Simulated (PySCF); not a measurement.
A GIAO shielding run with PySCF (density fitting, non-relativistic, gas phase) on `InChI=1S/C8H13NO/c1-9(2)8(10)7-5-3-4-6-7/h3,5,7H,4,6H2,1-2H3/t7-/m1/s1`:

```
$ OMP_NUM_THREADS=1 python probes_run.py task.json out

{"job": {"kind": "nmr", "xc": "PBE0", "basis": "pcSseg-1"}, "charge": 0, "multiplicity": 1}
C      2.791993     0.321464    -0.991061
N      1.696116    -0.067972    -0.130937
C      2.037568    -1.103228     0.810928
C      0.524253     0.607568    -0.221231
O      0.372359     1.505461    -1.027269
C     -0.612601     0.168422     0.708376
C     -1.233260    -1.084735     0.148316
C     -2.414341    -0.850626    -0.397021
C     -2.815665     0.586278    -0.287798
C     -1.773605     1.180296     0.672785
H      3.123827    -0.530023    -1.589294
H      3.632144     0.686549    -0.395394
H      2.443317     1.114123    -1.648790
H      2.491699    -1.940913     0.274785
H      2.767605    -0.729192     1.537346
H      1.169074    -1.470024     1.345373
H     -0.228143     0.040019     1.723208
H     -0.723068    -2.032912     0.166305
H     -3.038677    -1.576384    -0.889481
H     -3.835587     0.704169     0.080958
H     -2.759176     1.058121    -1.271536
H     -1.423411     2.152998     0.333757
H     -2.197174     1.287525     1.671575
```

Hardware: 1 thread of an Arm Neoverse V1, shared host. The job also computes population analyses, field gradients, ring-centre shieldings.

Problem. How large is the calculation?

Solution. 76 electrons, 235 basis functions and 1207 auxiliary functions.

Problem. How long does it take, and how much memory does it need?

Solution. 50 s of wall time, with 15 SCF cycles and 5 response iterations; peak memory 1.1 GiB. Times on a shared host scatter by some tens of per cent.
